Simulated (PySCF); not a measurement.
C2H7AlSe. Atoms are numbered in the order given.

```xyz
11

Al    -0.7745     0.5572    -0.1988
C     -2.5430    -0.2868    -0.1089
H     -2.5048    -1.3549     0.1605
H     -3.0667    -0.2042    -1.0787
H     -3.1823     0.2234     0.6346
C     -0.4521     2.4398    -0.6589
H      0.1861     2.5294    -1.5562
H      0.0767     2.9669     0.1554
H     -1.3880     2.9884    -0.8591
Se     1.0554    -0.8113     0.2841
H      2.0322     0.2726     0.0762
```

Geometry: TPSSh-D3(BJ)/def2-SVP. The structure was generated by enumeration; whether it is a known compound was not checked. The values are those of a single conformer.

All values below come from PBE0/def2-TZVP run with PySCF.

ESP charges are fitted to the potential on shells at 1.4 to 2.0 van der Waals radii. Atomic charges (e):

| atom | meta-Löwdin | ESP fit | IAO | Mulliken |
|---|---|---|---|---|
| Al1 | 0.75 | 0.72 | 0.91 | [?] |
| C2 | -0.66 | -0.62 | -0.81 | [?] |
| H3 | 0.13 | 0.16 | 0.16 | 0.15 |
| H4 | 0.13 | 0.13 | 0.16 | 0.14 |
| H5 | 0.13 | 0.13 | 0.16 | 0.14 |
| C6 | -0.66 | -0.65 | -0.82 | [?] |
| H7 | 0.13 | 0.13 | 0.16 | 0.15 |
| H8 | 0.13 | 0.13 | 0.16 | 0.15 |
| H9 | 0.13 | 0.15 | 0.16 | 0.15 |
| Se10 | -0.30 | -0.40 | -0.30 | [?] |
| H11 | 0.08 | 0.13 | 0.06 | 0.13 |

Question: Complete the blanks. (An estimate is asked for; the answer gives what the named calculation found.)

Answer: 
- Al1, Mulliken: 0.56
- C2, Mulliken: -0.61
- C6, Mulliken: -0.61
- Se10, Mulliken: -0.34
